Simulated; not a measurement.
A rate constant, worked out

An elementary step of BGeH₅F, doublet (BGeH₅F ([F][BH2][GeH3]) → BGeH₅F ([BH3][GeH2][F]); F–B, Ge–H broken or loosened, F–Ge, B–H formed or tightened). The start structure is the reactant molecule, and the electronic barrier above it is 1.957 eV by CCSD(T) at an estimated basis limit (MP2 extrapolated from triple and quadruple zeta, plus CCSD(T) − MP2 in triple zeta). Program: an electronic-structure code. Basis: def2-TZVPP and def2-QZVPP. Cores are frozen in the correlated methods; orbitals are unrestricted. Filled d shells of the heavier atoms are correlated. The def2 sets are not built for correlating such inner shells, so the correlated values are less sure here. Extrapolation: Hartree–Fock as exp(−7.88 √X), correlation as X^−2.97. Harmonic wavenumbers at PBE0-D4/def2-TZVP, in cm⁻¹:

Start: 120, 133, 165, 243, 365, 397, 733, 854, 857, 978, 985, 1111, 1264, 2143, 2176, 2189, 2467, 2545.

Saddle: 561i, 269, 295, 462, 482, 535, 573, 618, 777, 799, 836, 923, 1037, 1522, 2208, 2223, 2633, 2791.

Problem. Work out the transition-state-theory rate constant at 400 K from these numbers alone (harmonic vibrations; rotation, path degeneracy and anharmonicity left out), and the Wigner tunnelling factor. Use 1 cm⁻¹ = 1.2398 × 10⁻⁴ eV and k_B = 8.617 × 10⁻⁵ eV/K.

Solution. Zero-point energies, half the sums: start 19725/2 cm⁻¹ = 1.2228 eV; saddle, real modes only, 18983/2 cm⁻¹ = 1.1768 eV.
Barrier with zero-point energy: 1.957 + 1.1768 − 1.2228 = 1.9110 eV.
k_BT = 0.03447 eV, so the barrier is 55.44 k_BT.
Vibrational partition functions from the zero-point level, ln q = −Σ ln(1 − exp(−hν/k_BT)): start 4.205, saddle 1.954.
k = (k_BT/h) exp(ln q‡ − ln q) exp(−E0/k_BT), with log₁₀(k_BT/h in s⁻¹) = 12.92: log₁₀ k = 12.92 + (-2.251 − 55.44)/2.3026 = -12.13, so k ≈ 7 × 10^(-13) s⁻¹.
Wigner factor: 1 + (hν‡/k_BT)²/24 = 1 + (2.02)²/24 = 1.17. A change of 1 kcal/mol (0.043 eV) in the barrier would change k by a factor of 3.5 at this temperature.

No T1 diagnostic of these runs exceeds 0.017. ⟨S²⟩ of the unrestricted Hartree–Fock references: 0.76 to 0.78 (a pure state has 0.75).

Labels in which every atom is bracketed show which atoms are joined, not bond orders.

For scale, one of the runs: CCSD(T)/def2-TZVPP, 180 basis functions, launched by `dft run in.yaml --threads 4 --pin off --events-out ev --progress --plain --max-ram 9574MiB`. The run took 2.4 min on 4 CPU threads of an Arm Neoverse V2 (shared host), with 4.7 GiB of host memory at its peak.
